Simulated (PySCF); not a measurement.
Ligands exchanged one at a time, C OCH3-SiH3. Isolated molecules, 0 K electronic values unless said otherwise. One relaxed conformer stands for each flexible species; it need not be the lowest. Strings in code marks are SMILES.

The S1 excitation (TDA) from two functionals at the same geometries (PBE0-D4/def2-SVP), both in PySCF: PBE-D3(BJ)/def2-TZVP and PBE0-D4/def2-TZVP. Excitations are Tamm–Dancoff values on a coarser integration grid. The basis has no diffuse functions, so Rydberg states are missing or too high.

```
species                                                                                                 PBE-D3(BJ)/def2-TZVP (eV)
------------------------------------------------------------------------------------------------------  -------------------------
0 of 4 OCH3 replaced by SiH3 (`COC(OC)(OC)OC`)                                                                               6.98
1 of 4 OCH3 replaced by SiH3                                                                                                 6.12
2 of 4 OCH3 replaced by SiH3 (`[SiH3]C(OC)(OC)[SiH3]` (C–O–C–Si torsion -170°, Si–C–O–C torsion -51°))                       5.75
3 of 4 OCH3 replaced by SiH3                                                                                                 5.09
```

Q: What does PBE0-D4/def2-TZVP give for each?

A: 
- 0 of 4 OCH3 replaced by SiH3 (`COC(OC)(OC)OC`): 8.25
- 1 of 4 OCH3 replaced by SiH3: 7.10
- 2 of 4 OCH3 replaced by SiH3 (`[SiH3]C(OC)(OC)[SiH3]` (C–O–C–Si torsion -170°, Si–C–O–C torsion -51°)): 6.52
- 3 of 4 OCH3 replaced by SiH3: 5.87
Over these rows, drawn at random from the members with no instability flagged (it was tested for open shells, ions and some series alone), PBE minus PBE0-D4: mean -0.95 eV, from -1.27 eV to -0.76 eV.
